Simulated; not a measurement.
The mean radii <r> (bohr) of the occupied orbitals of an atom or ion are listed with their occupations. Calculated with a radial shooting solver on a logarithmic mesh with Libxc functionals: Dirac Kohn-Sham, LDA (Slater exchange, Perdew-Wang correlation), spin-unpolarised, spherical densities, point nucleus.

| orbital | occ. | <r> |
|---|---|---|
| 1s1/2 | 2 | 0.01009 |
| 2s1/2 | 2 | 0.04147 |
| 2p1/2 | 2 | 0.03249 |
| 2p3/2 | 4 | 0.04557 |
| 3s1/2 | 2 | 0.1098 |
| 3p1/2 | 2 | 0.1020 |
| 3p3/2 | 4 | 0.1253 |
| 3d3/2 | 4 | 0.1069 |
| 3d5/2 | 6 | 0.1133 |
| 4s1/2 | 2 | 0.2360 |
| 4p1/2 | 2 | 0.2322 |
| 4p3/2 | 4 | 0.2753 |
| 4d3/2 | 4 | 0.2668 |
| 4d5/2 | 6 | 0.2783 |
| 4f5/2 | 6 | 0.2578 |
| 4f7/2 | 8 | 0.2632 |
| 5s1/2 | 2 | 0.4687 |
| 5p1/2 | 2 | 0.4783 |
| 5p3/2 | 4 | 0.5642 |
| 5d3/2 | 4 | 0.5997 |
| 5d5/2 | 6 | 0.6261 |
| 6s1/2 | 2 | 0.9739 |
| 6p1/2 | 2 | 1.050 |
| 5f5/2 | 6 | 0.7455 |
| 5f7/2 | 8 | 0.7643 |
| 6p3/2 | 4 | 1.299 |
| 7s1/2 | 1 | 2.637 |
| 6d3/2 | 4 | 1.842 |
| 6d5/2 | 5 | 2.036 |

Name the element and its charge. Open shells, if any, fill j = l - 1/2 first.

Answer. Z = 110, darmstadtium, charge 0: Ds in [Rn] 5f14 6d9 7s1. The 1s radius gives Z: for a bare nucleus <r> = (2 gamma + 1)/(2Z) with gamma = sqrt(1 - (Z/c)^2), 0.009967 bohr for Z = 110, and screening makes it slightly larger (0.01009 here). The occupations add up to 110, and the charge is Z minus that.

Time and hardware: the calculation behind this took 0.18 s of wall time on one thread (processor not recorded).
